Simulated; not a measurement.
Q: Species: Pa III. Configuration: [Rn] 5f2 6d1. Method: Dirac Kohn-Sham, PBEsol, spin-unpolarised, spherical densities, point nucleus; open shells fill j = l - 1/2 first; computed with a radial shooting solver on a logarithmic mesh with Libxc functionals.

Spin-orbit splittings of the eigenvalues, e(l+1/2) - e(l-1/2), with zeta = 2 splitting/(2l+1) and mean radii in bohr:

| shell | occ. | splitting (eV) | zeta (eV) | <r> j=l-1/2 | <r> j=l+1/2 |
|---|---|---|---|---|---|
| 2p | 6 | 3626 | 2417 | 0.04661 | 0.05670 |
| 3p | 6 | ? | ? | 0.1406 | 0.1588 |
| 3d | 10 | 169.9 | 67.97 | 0.1370 | 0.1424 |
| 4p | 6 | 216.0 | 144.0 | 0.3243 | 0.3606 |
| 4d | 10 | 39.82 | 15.93 | 0.3580 | 0.3689 |
| 4f | 14 | 10.27 | 2.933 | 0.3597 | 0.3652 |
| 5p | 6 | 50.36 | 33.57 | 0.7116 | 0.7911 |
| 5d | 10 | 7.414 | 2.965 | 0.8919 | 0.9205 |
| 5f | 2 | 0.7179 | 0.2051 | 1.530 | 1.574 |
| 6p | 6 | 8.230 | 5.487 | 1.692 | 1.918 |
| 6d | 1 | 0.6454 | 0.2581 | 2.743 | 2.848 |

Estimate the 3p splitting.

A: 832.9 eV (zeta = 555.3 eV).

Time and hardware: the calculation behind this needed 0.25 s on one thread (processor not recorded).
